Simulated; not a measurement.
Question: Charge is removed step by step from the 2s1/2 level of N+, starting from [He] 2s2 2p2. Level of theory: Dirac Kohn-Sham, BLYP, spin-unpolarised, spherical densities, finite nucleus; open shells fill j = l - 1/2 first; Fermi nuclear charge, rms radius 2.5582 fm (a radial shooting solver on a logarithmic mesh with Libxc functionals). At the starting occupation the eigenvalue is -32.323 eV. Estimate the energy to remove one whole electron from this level, the eigenvalue at the end, and how far E(n) bends from a straight line.

Answer: Delta-SCF 40.392 eV; final eigenvalue -48.748 eV; the deviation from the straight line is -2.054 eV at 0.5 electron removed, the largest on the grid computed. Slater's transition state (half an electron removed) gives 40.320 eV. Integrating minus the eigenvalue over the occupation (Janak's theorem) gives 40.392 eV. The mean slope of the eigenvalue, de/dn, is 16.4 eV per electron.

Timing: 5 timed runs behind this took 0.06 to 0.07 s of wall time each (median 0.06 s), on one thread (processor not recorded).
